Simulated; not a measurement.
H$_{4}$N (SMILES [NH4+]), charge +1, singlet, at a GFN2-xTB geometry.

Here is a job for the program.
Input:
```yaml
crystal:
  periodic: [false, false, false]
  atoms:
    - {symbol: N, position_ang: [0.00000000, -0.00000000, 0.00000000]}
    - {symbol: H, position_ang: [-0.00729522, 0.96603165, -0.35603162]}
    - {symbol: H, position_ang: [0.83638328, -0.48824031, -0.34944714]}
    - {symbol: H, position_ang: [-0.84471152, -0.49151576, -0.32388825]}
    - {symbol: H, position_ang: [0.01562347, 0.01372441, 1.02936701]}
basis:
  gaussian:
    orbitals: 6-31G*
total_charge: 1
magnetization: {spin_polarized: false}
correlation: {method: ccsd_t, electrons: all}
```

Task: What does this run give for the total energy, number of basis functions, MP2 correlation energy?

Result: 
total energy: -56.7228 Eh
number of basis functions: 23
MP2 correlation energy: -0.1737 Eh
